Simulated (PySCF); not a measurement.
C9H11, charge +1, quintet (typed; the unrestricted solution is spin-contaminated), at a GFN2-xTB geometry of the parent state (a state made from the parent by changing its charge; the spin is typed, not shown lowest); MP2/STO-3G (PySCF).

PySCF was given this input:
```python
from pyscf import gto, scf, mp

mol = gto.Mole()
mol.atom = '''
    C    -0.799341    2.700150   -0.409669
    C    -0.416402    1.406593   -0.213409
    C    -1.394587    0.382993    0.027566
    C    -1.011676   -0.923257    0.226004
    C    -1.995283   -2.011708    0.478465
    C     0.362508   -1.224540    0.185788
    C     1.362473   -0.261726   -0.046218
    C     2.791509   -0.677920   -0.070393
    C     0.972568    1.042575   -0.243854
    H    -1.839301    2.990619   -0.389947
    H    -0.076747    3.481736   -0.592043
    H    -2.437872    0.660482    0.049736
    H    -1.909602   -2.781648   -0.286850
    H    -3.013306   -1.634939    0.481918
    H    -1.794262   -2.485810    1.437983
    H     0.666645   -2.251909    0.341661
    H     2.952553   -1.426861   -0.844349
    H     3.448306    0.165519   -0.258977
    H     3.067892   -1.131024    0.880483
    H     1.705079    1.814871   -0.425299
'''
mol.basis = 'sto-3g'
mol.charge = 1
mol.spin = 4
mol.verbose = 4
mol.build()

mf = scf.UHF(mol)
mf.kernel()

pt = mp.MP2(mf)
pt.kernel()
print('E(MP2) = %.10f' % pt.e_tot)
```

Q: Write the output that PySCF gives for this input, abridged.

A: 
```
PySCF version 2.14.0

[INPUT] verbose = 4
[INPUT] num. atoms = 20
[INPUT] num. electrons = 64
[INPUT] charge = 1
[INPUT] spin (= nelec alpha-beta = 2S) = 4
[INPUT] symmetry False subgroup None
[INPUT] Mole.unit = angstrom
[INPUT] Symbol           X                Y                Z      unit          X                Y                Z       unit  Magmom
[INPUT]  1 C     -0.799341000000   2.700150000000  -0.409669000000 AA   -1.510535570136   5.102543995244  -0.774162211724 Bohr   0.0
[INPUT]  2 C     -0.416402000000   1.406593000000  -0.213409000000 AA   -0.786885737721   2.658075538730  -0.403284562517 Bohr   0.0
[INPUT]  3 C     -1.394587000000   0.382993000000   0.027566000000 AA   -2.635387486879   0.723751877626   0.052092190350 Bohr   0.0
[INPUT]  4 C     -1.011676000000  -0.923257000000   0.226004000000 AA   -1.911790566795  -1.744702872588   0.427085663056 Bohr   0.0
[INPUT]  5 C     -1.995283000000  -2.011708000000   0.478465000000 AA   -3.770538411001  -3.801577162597   0.904167810190 Bohr   0.0
[INPUT]  6 C      0.362508000000  -1.224540000000   0.185788000000 AA    0.685040837964  -2.314045228575   0.351088437231 Bohr   0.0
[INPUT]  7 C      1.362473000000  -0.261726000000  -0.046218000000 AA    2.574700822115  -0.494590459678  -0.087339362025 Bohr   0.0
[INPUT]  8 C      2.791509000000  -0.677920000000  -0.070393000000 AA    5.275187484258  -1.281083134365  -0.133023491087 Bohr   0.0
[INPUT]  9 C      0.972568000000   1.042575000000  -0.243854000000 AA    1.837887157516   1.970181214318  -0.460817274380 Bohr   0.0
[INPUT] 10 H     -1.839301000000   2.990619000000  -0.389947000000 AA   -3.475775150639   5.651450852921  -0.736893033096 Bohr   0.0
[INPUT] 11 H     -0.076747000000   3.481736000000  -0.592043000000 AA   -0.145030810882   6.579527478039  -1.118799123966 Bohr   0.0
[INPUT] 12 H     -2.437872000000   0.660482000000   0.049736000000 AA   -4.606910406746   1.248130090205   0.093987418531 Bohr   0.0
[INPUT] 13 H     -1.909602000000  -2.781648000000  -0.286850000000 AA   -3.608624786922  -5.256552894944  -0.542067938831 Bohr   0.0
[INPUT] 14 H     -3.013306000000  -1.634939000000   0.481918000000 AA   -5.694323069509  -3.089586940370   0.910693034498 Bohr   0.0
[INPUT] 15 H     -1.794262000000  -2.485810000000   1.437983000000 AA   -3.390663775714  -4.697500097705   2.717394041780 Bohr   0.0
[INPUT] 16 H      0.666645000000  -2.251909000000   0.341661000000 AA    1.259776472311  -4.255491267443   0.645645717445 Bohr   0.0
[INPUT] 17 H      2.952553000000  -1.426861000000  -0.844349000000 AA    5.579516538263  -2.696376507823  -1.595588363550 Bohr   0.0
[INPUT] 18 H      3.448306000000   0.165519000000  -0.258977000000 AA    6.516353933694   0.312785578412  -0.489395602561 Bohr   0.0
[INPUT] 19 H      3.067892000000  -1.131024000000   0.880483000000 AA    5.797475659744  -2.137325600310   1.663871727335 Bohr   0.0
[INPUT] 20 H      1.705079000000   1.814871000000  -0.425299000000 AA    3.222132330747   3.429609141416  -0.803698631051 Bohr   0.0

nuclear repulsion = 410.737435838724
number of shells = 38
number of NR pGTOs = 168
number of NR cGTOs = 56
basis = sto-3g
ecp = {}

******** <class 'pyscf.scf.uhf.UHF'> ********
method = UHF
initial guess = minao
damping factor = 0
level_shift factor = 0
DIIS = <class 'pyscf.scf.diis.CDIIS'>
diis_start_cycle = 1
diis_space = 8
diis_damp = 0
SCF conv_tol = 1e-09
SCF conv_tol_grad = None
SCF max_cycles = 50
direct_scf = True
direct_scf_tol = 1e-13
number electrons alpha = 34  beta = 30
Set gradient conv threshold to 3.16228e-05
init E= -345.666721015818

cycle= 1 E= -342.519080558201  delta_E= 3.15  |g|= 0.298  |ddm|=  4.2
cycle= 2 E= -342.607130721324  delta_E= -0.0881  |g|=  0.1  |ddm|= 0.556
cycle= 3 E= -342.624667800179  delta_E= -0.0175  |g|= 0.0517  |ddm|= 0.227
cycle= 4 E= -342.631704716471  delta_E= -0.00704  |g|= 0.0378  |ddm|= 0.127
cycle= 5 E= -342.638260812121  delta_E= -0.00656  |g|= 0.0181  |ddm|= 0.181
cycle= 6 E= -342.639977037671  delta_E= -0.00172  |g|= 0.00801  |ddm|= 0.101
cycle= 7 E= -342.640249371737  delta_E= -0.000272  |g|= 0.00233  |ddm|= 0.0458
cycle= 8 E= -342.640264791192  delta_E= -1.54e-05  |g|= 0.000887  |ddm|= 0.011
cycle= 9 E= -342.640266646897  delta_E= -1.86e-06  |g|= 0.000379  |ddm|= 0.00341
cycle= 10 E= -342.640267053166  delta_E= -4.06e-07  |g|= 0.000128  |ddm|= 0.00206
cycle= 11 E= -342.640267076857  delta_E= -2.37e-08  |g|= 6.71e-05  |ddm|= 0.000546
cycle= 12 E= -342.640267085756  delta_E= -8.9e-09  |g|= 1.79e-05  |ddm|= 0.000298
cycle= 13 E= -342.64026708626  delta_E= -5.04e-10  |g|= 6.03e-06  |ddm|= 6.14e-05
Extra cycle  E= -342.640267086315  delta_E= -5.5e-11  |g|= 3.13e-06  |ddm|= 1.2e-05
converged SCF energy = -342.640267086315  <S^2> = 6.24166  2S+1 = 5.0957472

******** <class 'pyscf.mp.ump2.UMP2'> ********
nocc = (np.int64(34), np.int64(30)), nmo = (56, 56)
E(UMP2) = -343.03137381582  E_corr = -0.391106729504748
E(SCS-UMP2) = -343.053279016551  E_corr = -0.413011930235766
E_corr(same-spin) = -0.064980167503768
E_corr(oppo-spin) = -0.326126562000981
E(MP2) = -343.0313738158
```
